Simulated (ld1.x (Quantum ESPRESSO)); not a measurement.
**astatine, TM: configuration errors across variants**

ld1.x (Quantum ESPRESSO) 7.5 input, shortened:

```
&input
   title='At', zed=85., rel=1, dft='PZ', iswitch=3,
   config='[Xe] 4f14 5d10 6s2 6p5 6d-2'
 /
 &inputp
   pseudotype=2, tm=.true., lloc=2,
   nlcc=.false.
 /
3
6S  1  0   2.00   0.00  1.50  1.50  0.0
6P  2  1   5.00   0.00  2.15  2.15  0.0
6D  3  2  -2.00  -0.15  1.70  1.70  0.0
 &test
   configts(1)='6s2 6p5'
 /
```

All-electron excitation energies from the reference (eV): (1) 6s2 6p4 10.692; (2) 6s2 6p3 29.654; (3) 6s2 6p2 57.609; (4) 6s2 6p1 95.131; (5) 6s2 6p4.5 4.365; (6) 6s2 6p5.3 -1.730; (7) 6s1 6p6 12.982; (8) 6s2 6p5 spin -0.110; (9) 6s2 6p4 spin 10.181.

Spin tests fill each open shell by Hund’s rule, majority spin first.

4 further variants failed, have other tests or another functional or relativity, and are left out.

A true bound ghost makes a file unfit for plane-wave use even where its test errors are small: the radial tests pick states by their node count and pass the ghost by.

Errors AE − PS in meV (a dash: test not solved or not reliable):

```csv
change,(1),(2),(3),(4),(5),(6),(7),(8),(9),bound ghosts
base,-2.9,0.0,+22,+98,-1.6,+1.0,+2.4,+21,+110,"s, p, d (extra level of the local part)"
core correction a·sin(br)/r model core inside 1.82 bohr,-9.9,-45,-129,-295,-3.0,+0.7,-26,+2.8,+3.9,"s, p, d (extra level of the local part)"
wave 6p (bound): rc 2.15 bohr becomes 6p (bound): rc 2.42 bohr,-3.0,-0.7,+19,+86,-1.6,+1.0,+3.5,+21,+109,"s, p, d (extra level of the local part)"
wave 6d channel at -0.15 Ry: rc 1.70 bohr becomes 6d channel at -0.15 Ry: rc 2.08 bohr,-3.2,+1.5,+37,+158,-1.7,+0.9,+3.0,+21,+110,"s, p"
wave 6s (bound): rc 1.50 bohr becomes 6s (bound): rc 1.38 bohr,-2.7,+1.0,+26,+107,-1.6,+1.0,+3.0,+22,+111,"s, p, d (extra level of the local part)"
```

Question: Give the same row for: all radii scaled by about 1.04 (s 1.56, p 2.24, d 1.78 bohr).

Answer: -2.9, 0.0, +23, +102, -1.6, +1.0, +2.8, +21, +110; bound ghosts: s, p, d (extra level of the local part).

Timing: 6 timed runs behind this needed 3.8 to 4.8 s of wall time each (median 4.3 s), on one thread (processor not recorded).
